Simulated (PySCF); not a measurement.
Geometry:
```
atom   x (Å)   y (Å)   z (Å)
 Cl1   3.421   0.126   1.156
  C2   2.369   0.064  -0.304
  C3   0.915   0.348   0.001
  B4   0.034   0.657  -1.262
  C5  -1.517   0.492  -1.171
  C6  -2.011  -0.473  -0.091
  C7  -1.212  -0.351   1.202
  C8   0.274  -0.622   0.997
  H9   2.501  -0.941  -0.729
 H10   2.780   0.795  -1.013
 H11   0.877   1.371   0.451
 H12   0.546   1.148  -2.248
 H13  -1.973   0.294  -2.156
 H14  -1.847   1.529  -0.933
 H15  -3.084  -0.321   0.110
 H16  -1.920  -1.509  -0.465
 H17  -1.612  -1.046   1.957
 H18  -1.343   0.663   1.623
 H19   0.406  -1.654   0.622
 H20   0.813  -0.580   1.957
```

Geometry: PBE0-D3(BJ)/def2-SVP; GIAO shifts from PySCF, gas phase, non-relativistic, averaged over equivalent atoms.

At PBE0/pcSseg-1 (203 basis functions, 64 s wall time on 1 thread of an Arm Neoverse N1, shared host):
```
atoms  δ (ppm)
  Cl1     84.7
   C2     55.7
   C3     48.8
   C8     29.3
   C5     29.0
   C7     28.8
   C6     25.2
   B4     84.7
  H12     7.31
  H10     4.11
   H9     3.43
  H20     2.42
  H13     2.05
  H17     1.87
  H15     1.77
  H18     1.31
  H16     1.26
  H19     0.99
  H14     0.79
  H11     0.71
```

Chemical shifts δ = σref − σ; $^{35}$Cl (σref 943.27) vs HCl; $^{13}$C (σref 184.41) and $^{1}$H (σref 31.27) against TMS; $^{11}$B (σref 100.73) against BF3·OEt2, all at this level.

Estimate the result of repeating the calculation with B97-2/pcSseg-1.

Answers


```
atoms  δ at B97-2/pcSseg-1  change
  Cl1                 82.0    -2.7
   C2                 55.7    +0.0
   C3                 47.2    -1.6
   C8                 29.4    +0.1
   C5                 27.8    -1.2
   C7                 29.0    +0.2
   C6                 25.6    +0.4
   B4                 80.5    -4.2
  H12                 7.09   -0.22
  H10                 4.10   -0.01
   H9                 3.44   +0.01
  H20                 2.41   -0.01
  H13                 1.99   -0.06
  H17                 1.85   -0.02
  H15                 1.76   -0.01
  H18                 1.30   -0.01
  H16                 1.26   +0.00
  H19                 1.00   +0.01
  H14                 0.79   +0.00
  H11                 0.73   +0.02
```

Scale: HCl for $^{35}$Cl (937.79 ppm); TMS for $^{13}$C (183.69 ppm) and $^{1}$H (31.38 ppm); $^{11}$B (101.82 ppm) against BF3·OEt2 (reference shieldings calculated alike).

The largest change is at B4 (boron bonded to 2 C, H, in a 6-membered ring). Cost: 203 basis functions, 62 s wall time on 1 thread of an Arm Neoverse N1, shared host. The order of the carbon signals changes between the two levels.

A carbon bonded to boron is broadened by the quadrupolar boron nucleus and is often missing from a measured spectrum. Carbons that carry Cl, above all several Cl atoms, come out too deshielded, partly because spin–orbit coupling is missing.
